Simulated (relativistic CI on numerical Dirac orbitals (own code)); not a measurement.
**Electric-dipole lines of Th⁶²⁺**

These numbers are calculated, not measured: Dirac-Coulomb-Breit CI, separate exchange-only KLI orbitals for each configuration, model QED (radiative potential, 1s self-energy scaled to tabulated hydrogen-like ionisation energies), unscaled Slater integrals (own radial code, finite nucleus).

CI space (outside the closed core [Ne]): 3s2 3p6 3d10, 3s2 3p6 3d9 4s, 3s2 3p6 3d9 4p, 3s2 3p6 3d9 4d, 3s2 3p5 3d10 4s, 3s2 3p6 3d9 4f, 3s2 3p5 3d10 4p, 3s2 3p6 3d8 4s2, 3s2 3p5 3d10 4d, 3s2 3p6 3d8 4s 4p, 3s 3p6 3d10 4s, 3s2 3p6 3d9 5s, 3s2 3p5 3d10 4f, 3s2 3p6 3d8 4p2, 3s2 3p6 3d8 4s 4d, 3s2 3p6 3d9 5p, 3s2 3p5 3d9 4s2, 3s 3p6 3d10 4p, 3s2 3p6 3d8 4p 4d, 3s2 3p6 3d9 5d, 3s2 3p6 3d9 5f, 3s2 3p5 3d9 4s 4p, 3s2 3p6 3d9 5g, 3s2 3p6 3d8 4d2, 3s 3p6 3d10 4d, 3s2 3p5 3d9 4p2, 3s2 3p5 3d9 4s 4d, 3s2 3p4 3d10 4s2, 3s 3p6 3d9 4s2, 3s2 3p5 3d10 5s, 3s 3p6 3d10 4f, 3s2 3p6 3d9 6s, 3s2 3p5 3d9 4p 4d, 3s2 3p6 3d9 6p, 3s2 3p5 3d10 5p, 3s2 3p6 3d9 6d. Levels of other configurations are missing.

| λ vac (Å) | Lower | Upper | A (s⁻¹) | gf | Branching (%) |
| --- | --- | --- | --- | --- | --- |
| 2.5213 | 3s2 3p6 3d10 1S_0 [1] | 3s2 3p6 3d9 5f 1P°_1 [159] | 3.43e+14 | 9.81e-01 | 89.2 |
| 2.6047 | 3s2 3p6 3d10 1S_0 [1] | 3s2 3p6 3d9 5f 1P°_1 [131] | 3.52e+14 | 1.07e+00 | 89.4 |
| 3.1552 | 3s2 3p6 3d10 1S_0 [1] | 3s2 3p5 3d10 4d 1P°_1 [70] | 2.98e+14 | 1.33e+00 | 98.6 |
| 3.3865 | 3s2 3p6 3d10 1S_0 [1] | 3s2 3p6 3d9 4f 1P°_1 [59] | 9.74e+14 | 5.02e+00 | 99.9 |
| 3.5340 | 3s2 3p6 3d10 1S_0 [1] | 3s2 3p6 3d9 4f 3D°_1 [51] | 5.76e+14 | 3.24e+00 | 99.9 |
| 3.8147 | 3s2 3p6 3d9 4s 3D_3 [2] | 3s2 3p5 3d9 4s2 3F°_4 [355] | 4.48e+13 | 8.79e-01 | 95.4 |
| 7.5060 | 3s2 3p6 3d9 4p 3F°_4 [10] | 3s2 3p6 3d9 5d 3G_5 [107] | 2.11e+13 | 1.96e+00 | 89.9 |
| 8.0233 | 3s2 3p6 3d9 4d 3G_3 [31] | 3s2 3p6 3d9 5f 3H°_4 [154] | 3.88e+13 | 3.37e+00 | 92.7 |
| 8.0278 | 3s2 3p6 3d9 4d 3G_4 [19] | 3s2 3p6 3d9 5f 3H°_5 [120] | 3.88e+13 | 4.13e+00 | 92.7 |
| 8.0389 | 3s2 3p6 3d9 4d 3F_3 [21] | 3s2 3p6 3d9 5f 3G°_4 [123] | 2.87e+13 | 2.50e+00 | 68.8 |
| 8.2931 | 3s2 3p6 3d9 4d 3G_5 [25] | 3s2 3p6 3d9 5f 3H°_6 [124] | 4.19e+13 | 5.62e+00 | 99.4 |
| 8.2956 | 3s2 3p6 3d9 4d 3G_4 [37] | 3s2 3p6 3d9 5f 3H°_5 [158] | 4.19e+13 | 4.75e+00 | 99.4 |
| 8.3042 | 3s2 3p6 3d9 4d 3D_3 [26] | 3s2 3p6 3d9 5f 3F°_4 [126] | 3.07e+13 | 2.85e+00 | 72.9 |
| 8.3135 | 3s2 3p6 3d9 4d 3F_4 [28] | 3s2 3p6 3d9 5f 3G°_5 [127] | 3.55e+13 | 4.05e+00 | 84.7 |
| 9.2497 | 3s2 3p6 3d9 4f 3H°_4 [52] | 3s2 3p6 3d9 5g 3I_5 [165] | 7.29e+13 | 1.03e+01 | 96.8 |
| 9.2579 | 3s2 3p6 3d9 4f 3H°_5 [42] | 3s2 3p6 3d9 5g 3I_6 [136] | 7.27e+13 | 1.21e+01 | 96.6 |
| 9.2596 | 3s2 3p6 3d9 4f 3D°_2 [43] | 3s2 3p6 3d9 5g 3F_3 [139] | 4.30e+13 | 3.87e+00 | 56.6 |
| 9.2821 | 3s2 3p6 3d9 4f 3F°_3 [44] | 3s2 3p6 3d9 5g 3G_4 [141] | 5.07e+13 | 5.89e+00 | 67.2 |
| 9.2904 | 3s2 3p6 3d9 4f 3G°_4 [45] | 3s2 3p6 3d9 5g 3H_5 [140] | 6.12e+13 | 8.72e+00 | 81.6 |
| 9.2993 | 3s2 3p6 3d9 4f 3G°_3 [54] | 3s2 3p6 3d9 5g 3H_4 [167] | 4.48e+13 | 5.23e+00 | 65.6 |
| 9.3392 | 3s2 3p6 3d9 4f 3H°_6 [46] | 3s2 3p6 3d9 5g 3I_7 [142] | 7.42e+13 | 1.46e+01 | 99.8 |
| 9.3439 | 3s2 3p6 3d9 4f 1D°_2 [47] | 3s2 3p6 3d9 5g 1F_3 [143] | 5.57e+13 | 5.10e+00 | 73.8 |
| 9.3566 | 3s2 3p6 3d9 4f 3H°_5 [56] | 3s2 3p6 3d9 5g 3I_6 [168] | 7.40e+13 | 1.26e+01 | 99.8 |
| 9.3758 | 3s2 3p6 3d9 4f 3F°_4 [48] | 3s2 3p6 3d9 5g 3G_5 [147] | 6.12e+13 | 8.87e+00 | 82.2 |
| 9.3843 | 3s2 3p6 3d9 4f 3G°_4 [58] | 3s2 3p6 3d9 5g 3H_5 [169] | 6.85e+13 | 9.95e+00 | 92.5 |
| 9.3908 | 3s2 3p6 3d9 4f 3G°_5 [49] | 3s2 3p6 3d9 5g 3H_6 [146] | 6.64e+13 | 1.14e+01 | 89.7 |
| 9.3975 | 3s2 3p6 3d9 4f 1F°_3 [50] | 3s2 3p6 3d9 5g 3F_4 [145] | 5.72e+13 | 6.81e+00 | 76.6 |
| 9.4018 | 3s2 3p6 3d9 4p 3F°_4 [10] | 3s2 3p6 3d9 5s 3D_3 [84] | 1.58e+13 | 1.46e+00 | 48.3 |
| 18.316 | 3s2 3p6 3d9 4s 3D_3 [2] | 3s2 3p5 3d10 4s 3P°_2 [22] | 3.78e+12 | 9.51e-01 | 85.9 |
| 24.935 | 3s2 3p6 3d9 4p 3P°_2 [4] | 3s2 3p6 3d9 4d 3F_3 [21] | 1.53e+12 | 1.00e+00 | 43.0 |
| 24.999 | 3s2 3p6 3d9 4p 3F°_3 [5] | 3s2 3p6 3d9 4d 3F_3 [21] | 1.98e+12 | 1.30e+00 | 55.5 |
| 25.104 | 3s2 3p6 3d9 4p 3P°_2 [4] | 3s2 3p6 3d9 4d 3D_2 [20] | 2.67e+12 | 1.26e+00 | 79.4 |
| 25.234 | 3s2 3p6 3d9 4p 3F°_2 [8] | 3s2 3p6 3d9 4d 3G_3 [31] | 3.42e+12 | 2.28e+00 | 98.6 |
| 25.270 | 3s2 3p6 3d9 4p 3F°_3 [5] | 3s2 3p6 3d9 4d 3G_4 [19] | 3.40e+12 | 2.93e+00 | 98.6 |
| 25.541 | 3s2 3p6 3d9 4p 3P°_2 [4] | 3s2 3p6 3d9 4d 3P_1 [18] | 2.89e+12 | 8.47e-01 | 98.6 |
| 28.402 | 3s2 3p6 3d9 4s 3D_3 [2] | 3s2 3p6 3d9 4p 3D°_3 [13] | 1.44e+12 | 1.22e+00 | 56.7 |
| 28.572 | 3s2 3p6 3d9 4s 1D_2 [3] | 3s2 3p6 3d9 4p 3D°_3 [13] | 1.10e+12 | 9.45e-01 | 43.3 |
| 28.772 | 3s2 3p6 3d9 4s 1D_2 [3] | 3s2 3p6 3d9 4p 1P°_1 [12] | 2.31e+12 | 8.60e-01 | 6.2 |
| 28.834 | 3s2 3p6 3d9 4s 3D_2 [7] | 3s2 3p6 3d9 4p 3F°_3 [16] | 2.46e+12 | 2.15e+00 | 100.0 |
| 28.858 | 3s2 3p6 3d9 4s 3D_3 [2] | 3s2 3p6 3d9 4p 3F°_4 [10] | 2.44e+12 | 2.75e+00 | 100.0 |
| 28.875 | 3s2 3p6 3d9 4s 1D_2 [3] | 3s2 3p6 3d9 4p 1D°_2 [11] | 1.92e+12 | 1.20e+00 | 80.8 |
| 28.901 | 3s2 3p5 3d10 4s 3P°_2 [22] | 3s2 3p5 3d10 4p 3D_3 [60] | 2.53e+12 | 2.22e+00 | 39.5 |
| 47.545 | 3s2 3p6 3d9 4p 3D°_3 [13] | 3s2 3p6 3d9 4d 3F_4 [28] | 4.92e+11 | 1.50e+00 | 72.2 |
| 47.713 | 3s2 3p6 3d9 4p 3F°_3 [16] | 3s2 3p6 3d9 4d 3G_4 [37] | 6.54e+11 | 2.01e+00 | 99.7 |
| 47.752 | 3s2 3p6 3d9 4p 3F°_4 [10] | 3s2 3p6 3d9 4d 3G_5 [25] | 6.47e+11 | 2.43e+00 | 99.8 |

Terms are leading LS components. Brackets give the number of a level in order of energy, since labels repeat. The list gives strong lines, with weight on those to low levels, without lines whose two gauges differ by over a factor of 2.5, among the lowest 400 of 2285 levels, so that lines to higher ones, which can be the strongest, are missing. Levels whose partners in the same complex of configurations lie outside the list can be far off, and so can their lines. Rates are taken at the computed energies, electric ones in the length gauge.

At this charge energies of transitions that change n are usually good to better than 1 %, and those within a shell (Δn = 0) to a few per cent.

LS names give the leading component of a level, which can be under half, so a name can repeat, a term be missing and a line seem to break the LS rules.

The run behind this took 3.9 s of wall time on one thread (processor not recorded).
